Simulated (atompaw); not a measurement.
## Cutoff test, U, PAW (atompaw)

```
Element                 : U (Z = 92)
Generator               : atompaw 4.2.0.5
Type                    : PAW
Functional              : LDA (PW92)
Relativity              : scalar-relativistic
Frozen core             : [Xe] 4f14 5d10
Valence charge          : 14
Reference configuration : 5f3 6s2 6p6 6d1 7s0 7p0 (charge +2)
Partial waves           : 6s (bound): rc 2.60 bohr; 7s (bound, empty): rc 2.60 bohr; 6p (bound): rc 2.60 bohr; 7p (bound, empty): rc 2.45 bohr; 6d (bound): rc 2.60 bohr; 6d channel at 1.55 Ry: rc 2.60 bohr; 5f (bound): rc 2.60 bohr; 5f channel at 0.45 Ry: rc 2.60 bohr
Local potential         : troulliermartins scheme with l = 4 at 0 Ry, radius 2.50 bohr
Core correction         : smooth core density matched at 1.60 bohr
Augmentation charge     : besselshape compensation charge, radius 2.35 bohr; PAW radius 2.60 bohr; waves and projectors: custom polynom2 7 10 vanderbiltortho
```

The pseudo-atom Hamiltonian at the reference potential is diagonalised in spherical Bessel functions j_l(qr) that vanish at 20 bohr, with q² up to the cutoff. All-electron valence levels (Ry): 6s -4.5044, 7s -1.1141, 6p -2.6818, 7p -0.7470, 6d -1.0589, 5f -1.2184.

Q: How do the lowest levels (Ry) of each channel move with the cutoff, and are there ghosts?

A:

```
cutoff (Ry)     s #1     s #2     p #1     p #2     p #3     d #1     d #2     f #1  Σ f·Δε (mRy)
          8  -4.4922  -1.1092  -2.6641  -0.7648  -0.3497  -1.0165  -0.3856  -1.1608         345.4
         12  -4.4998  -1.1132  -2.6715  -2.1978  -0.7385  -1.0477  -0.3940  -1.1711         223.7
         21  -4.5033  -1.1137  -4.6720  -2.6778  -0.7461  -1.0562  -0.3965  -1.2124          46.9
         30  -4.5038  -1.1139  -4.7486  -2.6803  -0.7468  -1.0581  -0.3970  -1.2150          21.1
         45  -4.5042  -1.1140  -4.7524  -2.6814  -0.7469  -1.0586  -0.3971  -1.2173           6.4
         55  -4.5043  -1.1140  -4.7538  -2.6816  -0.7469  -1.0587  -0.3971  -1.2180           2.9
         80  -4.5044  -1.1141  -4.7563  -2.6817  -0.7470  -1.0588  -0.3971  -1.2183           1.0
        100  -4.5044  -1.1141  -4.7571  -2.6817  -0.7470  -1.0588  -0.3971  -1.2183           0.5
        400  -4.5044  -1.1141  -4.7578  -2.6818  -0.7470  -1.0589  -0.3971  -1.2184           0.0
```

Result: ghost states, extra bound levels that the all-electron valence spectrum of the same l lacks: p at -64.7 eV, s at -12.7 eV (a true bound ghost makes a file unfit for plane-wave use); 10 mRy is reached at 40 Ry and 1 mRy at 80 Ry.

Run time: the atompaw run behind this took 16 s of wall time on one thread (processor not recorded).
